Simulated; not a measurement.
Am IV, configuration [Rn] 5f6. Method: non-relativistic Kohn-Sham, TPSS, spin-polarised, spherical densities, point nucleus; open shells are filled with parallel spins first (spin-orbit coupling, left out, can overturn this in heavy ions); meta-GGA in the generalised Kohn-Sham scheme; relativity is left out, which matters for an element this heavy; computed with a radial shooting solver on a logarithmic mesh with Libxc functionals.

Unscreened Slater integrals over Kohn-Sham orbitals (cm^-1). They are taken over the spin-up orbitals.

F0(5f,5f): 175550
F2(5f,5f): 88178
F4(5f,5f): 57828
F6(5f,5f): 42541
F0(5f,6p): 130230
F2(5f,6p): 54456
G2(5f,6p): 30867
G4(5f,6p): 23642
F0(5f,6s): 140340
G3(5f,6s): 33428
F0(5f,5d): 200500
F2(5f,5d): 98069
F4(5f,5d): 64030
G1(5f,5d): 118800
G3(5f,5d): 73784
G5(5f,5d): 52773
F0(6p,6p): 112710
F2(6p,6p): 62153
F0(6p,6s): 118140
G1(6p,6s): 81698
F0(6p,5d): 138030
F2(6p,5d): 43729
G1(6p,5d): 11184
G3(6p,5d): 11202
F0(6s,6s): 124730
F0(6s,5d): 150330
G2(6s,5d): 15897
F0(5d,5d): 239570
F2(5d,5d): 127390
F4(5d,5d): 87009

Derived for the open shells (J is the average intra-shell exchange parameter used in DFT+U). 5f: F4/F2 = 0.656, F6/F2 = 0.482, J = (286 F2 + 195 F4 + 250 F6)/6435 = 7324 cm^-1.

The run behind this took 0.28 s (wall time) on one thread (processor not recorded).
